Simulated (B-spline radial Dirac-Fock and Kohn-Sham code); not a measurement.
**X-ray form factors of francium in several charge states**

Method: Dirac-Fock orbitals of the configuration average with a finite nucleus. Computed with an atomic code on a B-spline grid.

Configurations: Fr⁴⁺ [Xe] 4f14 5d10 6s2 6p3; Fr⁵⁺ [Xe] 4f14 5d10 6s2 6p2; Fr⁶⁺ [Xe] 4f14 5d10 6s2 6p1; Fr⁸⁺ [Xe] 4f14 5d10 6s1; Fr¹²⁺ [Xe] 4f14 5d7. The first column is f₀ of Fr⁴⁺, the others are differences from it.

```csv
s (Å⁻¹),Fr⁴⁺,Δ Fr⁵⁺,Δ Fr⁶⁺,Δ Fr⁸⁺,Δ Fr¹²⁺
0,83.000,-1.000,-2.000,-4.000,-8.000
0.05,82.199,-0.905,-1.818,-3.681,-7.547
0.1,79.964,-0.661,-1.350,-2.845,-6.333
0.15,76.711,-0.367,-0.777,-1.784,-4.713
0.2,72.931,-0.121,-0.280,-0.806,-3.083
0.25,69.024,+0.032,+0.040,-0.107,-1.726
0.3,65.234,+0.091,+0.177,+0.266,-0.762
0.35,61.667,+0.088,+0.184,+0.372,-0.172
0.4,58.345,+0.056,+0.125,+0.315,+0.129
0.45,55.258,+0.021,+0.052,+0.190,+0.242
0.5,52.389,-0.006,-0.006,+0.063,+0.249
0.6,47.256,-0.026,-0.055,-0.092,+0.156
0.7,42.857,-0.019,-0.042,-0.109,+0.068
0.8,39.086,-0.006,-0.014,-0.060,+0.021
0.9,35.811,+0.004,+0.007,-0.007,+0.001
1,32.913,+0.007,+0.016,+0.026,-0.007
1.1,30.303,+0.007,+0.015,+0.036,-0.013
1.2,27.933,+0.004,+0.010,+0.032,-0.018
1.4,23.843,0.000,-0.001,+0.008,-0.025
1.6,20.604,-0.002,-0.005,-0.009,-0.022
```
